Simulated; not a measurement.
Results of a calculation; reference values are marked as such.
The radium ion Ra51+, 37 electrons, occupied as [Kr] 4d1 (the NIST ground configuration). Code: a radial shooting solver on a logarithmic mesh with Libxc functionals. Model: non-relativistic Kohn-Sham, LDA (Slater exchange, Perdew-Wang correlation), spin-unpolarised, spherical densities, point nucleus; relativity is left out, which matters for an element this heavy.

Normalised radial functions P(r) = r R(r), r in bohr:

r              3p
0.00117    0.0091
0.001319   0.0115
0.001487   0.0145
0.001676   0.0183
0.00189    0.0230
0.002131   0.0289
0.002403   0.0363
0.002709   0.0456
0.003055   0.0571
0.003444   0.0713
0.003852   0.0876
0.004343   0.1090
0.004897   0.1351
0.005521   0.1671
0.006225   0.2058
0.007019   0.2525
0.007914   0.3083
0.008923   0.3745
0.01006    0.4521
0.01134    0.5421
0.01279    0.6450
0.01442    0.7606
0.01626    0.8877
0.01833    1.0239
0.02067    1.1647
0.0233     1.3038
0.02628    1.4320
0.02963    1.5374
0.0334     1.6055
0.03766    1.6193
0.04246    1.5611
0.04788    1.4139
0.05398    1.1645
0.06086    0.8067
0.06862    0.3449
0.07737   -0.2026
0.08724   -0.8022
0.09836   -1.4054
0.1109    -1.9540
0.125     -2.3874
0.141     -2.6541
0.159     -2.7226
0.1778    -2.6052
0.2005    -2.3122
0.226     -1.9003
0.2548    -1.4399
0.2873    -0.9996
0.324     -0.6307
0.3653    -0.3581
0.4118    -0.1809
0.4643    -0.0803
0.5236    -0.0308
0.5903    -0.0100
0.6656    -0.0027
0.7504    -0.0006
0.8461    -0.0001
0.954     0.0000
1.076     0.0000

3p: eigenvalue -6165.1 eV, 1 radial node at r = 0.0741 bohr, <r> = 0.168 bohr, 90 % of the charge inside 0.249 bohr.

Run time: the run behind this took 0.07 s (wall time) on one thread (processor not recorded).
